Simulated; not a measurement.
Input (wB97X-V/def2-TZVPD):

Input:
```yaml
crystal:
  periodic: [false, false, false]
  atoms:
    - {symbol: Mo, position_ang: [-0.00000000, -0.00000000, -0.66215905]}
    - {symbol: Cl, position_ang: [0.00000000, 0.00000000, 1.63592236]}
basis:
  gaussian:
    orbitals: def2-TZVPD
hamiltonian:
  xc: {name: wB97X-V}
total_charge: 1
magnetization: {spin_polarized: true, initial_magnetization: 4}
```

Output:

```
Functional definition: wB97X-V
integrals: 0.04 GiB planned
629 factors; their error is unknown
integrals: 0.07 GiB planned
139 factors; integrals over basis functions are off by at most 5.7e-5 eV
mean field: 0.45 GiB planned
mean field evaluation 1: about -14362.9069 eV, gradient 2.5e1 eV
mean field evaluation 2: about -14362.8325 eV, gradient 2.6e1 eV
mean field evaluation 4: about -14365.9512 eV, gradient 1.3e0 eV
mean field evaluation 8: about -14365.9915 eV, gradient 1.2e-1 eV
mean field evaluation 16: about -14366.0578 eV, gradient 1.3e-3 eV
mean field evaluation 32: about -14366.1121 eV, gradient 7.1e-1 eV
mean field evaluation 64: about -14366.9805 eV, gradient 5.1e-2 eV
mean field -14366.98049998 eV, -527.9767950851 hartree, gradient 1.4e-6 eV, S^2 6.014298; 5 other end points of the search recorded, 0 dependent functions left out
reference -14366.98049930 eV, -527.9767950602 hartree; 17, 13 occupied and 69, 73 virtual orbitals, 629 factors
Total energy: -14366.98049930 eV, -527.9767950602 hartree
```

This state (charge 1, quintet) is run at the relaxed geometry of the species with charge 0 and multiplicity 6.
